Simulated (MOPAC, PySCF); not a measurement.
Cl2H9MoN3O, neutral singlet in the gas phase. The multiplicity was assumed; other spin states weren't computed. In the def2 sets core potentials replace the inner electrons of Mo.

Cartesian coordinates (Å):
```xyz
16

Mo     0.4164     0.0156     0.3744
O      0.2299     0.0806     2.0481
Cl    -0.1927    -0.0846    -2.1526
Cl     2.7811     0.0046    -0.0546
N     -1.8759     0.0071     0.2905
H     -2.3482     0.8443     0.6594
H     -2.0328    -0.0327    -0.7325
H     -2.3444    -0.8015     0.7226
N      0.6164     2.1653    -0.1393
H      1.6304     2.3784    -0.1454
H      0.2818     2.2547    -1.1124
H      0.1363     2.8637     0.4432
N      0.6251    -2.1668     0.0300
H      0.2977    -2.3278    -0.9363
H      1.6388    -2.3796     0.0471
H      0.1402    -2.8210     0.6578
```
Charge 0, multiplicity 1.

All levels are single points at this geometry (PBE-D3(BJ)/def2-SVP); Pople sets use spherical d functions. Orbital energies aren't observables, and empty levels follow the basis.

TPSSh-D3(BJ)/def2-TZVP in PySCF gives dipole (D) = 5.63.

**Question.** Estimate the dipole (D) from each of these levels: B3LYP/6-31G* (LANL2DZ on Mo) in PySCF; PBE/6-31G* (LANL2DZ on Mo) in PySCF; HF/6-31G* (LANL2DZ on Mo) in PySCF; PM6 in MOPAC; PM7 in MOPAC.

**Answer.** 
```
level                                  dipole (D)
-------------------------------------  ----------
B3LYP/6-31G* (LANL2DZ on Mo) in PySCF        6.09
PBE/6-31G* (LANL2DZ on Mo) in PySCF          5.92
HF/6-31G* (LANL2DZ on Mo) in PySCF           6.62
PM6 in MOPAC                                 6.26
PM7 in MOPAC                                 7.89
```
